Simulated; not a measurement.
Anions: B3LYP-D4/6-31G single points on relaxed structures, gas phase. Levels of anions in sets without diffuse functions are rough. The structures are stationary points that may keep the symmetry of their start.

| species | atoms | state | geometry | HOMO (eV) | LUMO (eV) | gap (eV) | point group (within 0.1 Å) |
| --- | --- | --- | --- | --- | --- | --- | --- |
| bis(oxalato)borate (BC4O8⁻) | 13 | singlet | r2SCAN-D4/def2-SVP | -4.00 | 1.53 | 5.54 | D2d |
| bistriflimide (C2S2NO4F6⁻) | 15 | singlet | PBE-D4/def2-SVP | -4.31 | 2.98 | 7.29 | C2 |
| cyclic bis(sulfonyl)imide (C3S2NO4F6⁻) | 16 | singlet | r2SCAN-D4/def2-SVP | -4.35 | 2.77 | 7.12 | Cs |
| nonaflate (C4SO3F9⁻) | 17 | singlet | r2SCAN-D4/def2-SVP | -3.12 | 3.56 | 6.69 | – |
| tosylate (C7H7O3S⁻) | 18 | singlet | PBE-D4/def2-SVP | -2.04 | 2.93 | 4.96 | Cs |

(1) Estimate the rows for benzoate (C7H5O2⁻) (singlet, PBE-D4/def2-SVPD geometry); tetraphenylborate (C24H20B⁻) (singlet, PBE-D4/def2-SVP geometry).

(1) 
```tsv
species	atoms	state	geometry	HOMO (eV)	LUMO (eV)	gap (eV)	point group (within 0.1 Å)
benzoate (C7H5O2⁻)	14	singlet	PBE-D4/def2-SVPD	-0.74	3.60	4.34	C2v
tetraphenylborate (C24H20B⁻)	45	singlet	PBE-D4/def2-SVP	-2.44	3.30	5.73	D2d
```

The gap (eV) runs from 4.34 (benzoate) to 7.29 (bistriflimide).

Run times: 21 of the runs behind this (inputs of 13 to 45 atoms) needed 1.8 to 68 s of wall time each (median 10 s), on 2 to 6 threads of various AMD EPYC, Arm Neoverse and Intel Xeon processors, plus one NVIDIA H100 GPU for 3 of the runs. The hosts and some GPUs were shared with other jobs. The program was a development build.
